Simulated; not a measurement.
Reaction (ligand exchange at a W–N bond): `[NH2][W](=[O])(=[O])[F]` + CH₃OH → `C[O][W](=[O])(=[O])[F]` + NH₃

Isolated molecules relaxed with PBE0-D4/def2-TZVP; ΔE leaves out vibrations. CCSD(T)/CBS is the MP2 limit (def2-TZVPP, def2-QZVPP) plus CCSD(T) − MP2 in def2-TZVPP, frozen cores. This one scheme is used for every species. DFT in def2-TZVPP. HSE06 is defined as in plane-wave codes. def2 core potentials past Kr. For W outer-core shells are correlated without core-valence functions, which leaves a few kJ/mol of doubt a bond. Each species was taken in one conformer, which may not be the lowest.

`[NH2][W](=[O])(=[O])[F]`:

Cartesian coordinates in Å:
```
N -0.354 -0.267 1.102
W 0.253 0.154 -0.679
O -0.714 -0.719 -1.776
O 0.049 1.829 -0.914
F 2.045 -0.306 -0.907
H -0.867 -1.106 1.330
H -0.411 0.415 1.845
```

CH₃OH:

Cartesian coordinates in Å:
```
C 0.035 0.288 0.206
O 0.157 -1.067 -0.160
H 0.481 0.393 1.196
H -1.011 0.613 0.268
H 0.570 0.956 -0.481
H -0.232 -1.184 -1.029
```

`C[O][W](=[O])(=[O])[F]`:

Z-matrix (Å, degrees):
```
C
W 1 3.088
O 1 1.410 2 21.2
H 1 1.092 2 109.1 3 94.5
H 1 1.092 2 91.5 3 -154.0
H 1 1.091 2 125.7 3 -38.4
O 2 1.701 1 93.4 3 162.3
O 2 1.703 1 110.6 3 -87.8
F 2 1.862 1 123.0 3 45.3
```

NH₃:

Cartesian coordinates in Å:
```
N -0.118 0.239 -0.092
H -0.688 -0.215 0.611
H 0.015 -0.427 -0.843
H 0.791 0.403 0.324
```

```tsv
level	ΔE (kJ/mol)	difference from CCSD(T)/CBS
r2SCAN-D4	-38.2	-5.1
BHLYP-D4	-36.8	-3.7
CAM-B3LYP-D4	-37.3	-4.2
r2SCAN	-37.7	-4.6
r2SCAN0	-34.1	-1.0
HSE06	-31.2	1.9
LC-ωPBE	-33.4	-0.3
CCSD/def2-TZVPP	-33.4	-0.3
HF/def2-QZVPP	-36.6	-3.5
MP2/CBS(def2)	-35.5	-2.4
CCSD(T)/CBS	-33.1	0
```

Largest T1 diagnostic among the species: 0.022, so the coupled-cluster value is less sure than usual.

At CCSD(T), def2-SVP lies −6.1 kJ/mol from the extrapolated value and def2-TZVPP −2.0 kJ/mol. From BLYP to BHLYP (50 % exact exchange), in def2-TZVPP and without D4, ΔE moves by +3.0 kJ/mol.

CCSD(T)/CBS has its own doubt, a few kJ/mol and more with outer-core shells, so smaller differences from it don't rank the levels.

Wall-clock times of runs on species here (4 to 9 atoms): PBE0-D4/def2-TZVPP single point (4 runs), 0.46 to 3.3 s each on 2 to 4 threads; B3LYP-D4/def2-TZVPP single point (4 runs), 0.83 to 4.8 s each on 2 to 4 threads; PBE0-D4/def2-TZVP relaxation (4 runs), 2.4 s to 1.9 min each on 2 to 4 threads; CCSD(T)/def2-QZVPP single point (2 runs), 10 to 87 s each on 2 threads. They ran on various AMD EPYC, Arm Neoverse and Intel Xeon processors (where recorded). Some hosts were shared with other jobs. The program was a development build.
